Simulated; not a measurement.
The numbers below are computed, except where a source is named.
The curium ion Cm78+, 18 electrons, occupied as [Ar].

Code: a radial shooting solver on a logarithmic mesh with Libxc functionals. Model: scalar-relativistic Kohn-Sham, PBE, spin-polarised, spherical densities, finite nucleus; Fermi nuclear charge, rms radius 5.8153 fm.

Energy parts (eV):
part                       energy
total                  -640102.50
kinetic                 801480.53
electron-nucleus      -1491068.17
Hartree                  56320.00
exchange-correlation     -6834.86

Orbitals (lengths in bohr, moments of r in powers of bohr; <r^-3> diverges for s and p1/2; r(90%) holds 90 % of the orbital's charge):
orbital  occ.  eigenvalue (eV)  <1/r>  r(90%)  <r^-3>
1s          2        -135699.0  132.6  0.0238       -
2s          2        -31289.63  31.53  0.0834       -
2p          6        -26862.08  25.70  0.0820   57990
3s          2        -12278.15  12.29   0.192       -
3p          6        -11014.77  10.66   0.199   16540

The highest occupied level is 3p at -11014.8 eV. The density falls to 0.001 e/bohr^3 at r = 0.44 bohr. Summed over all electrons, <r^2> = 0.1900 bohr^2, which gives a Langevin (diamagnetic) susceptibility term of -0.15 x 10^-6 cm^3/mol. For comparison, the ionisation energy in NIST's Atomic Spectra Database is 10760 eV (theoretical). In exact Kohn-Sham theory the highest level is minus the ionisation energy, but local and semilocal functionals leave it too shallow, through self-interaction and a potential that decays too fast; potentials with the right tail come closer. The electron density at the nucleus is 9.601e+06 e/bohr^3 (large components only).

Beside tabulated values, note that scalar-relativistic runs lack spin-orbit coupling.

The run behind this needed 0.1 s (wall time) on one thread (processor not recorded).
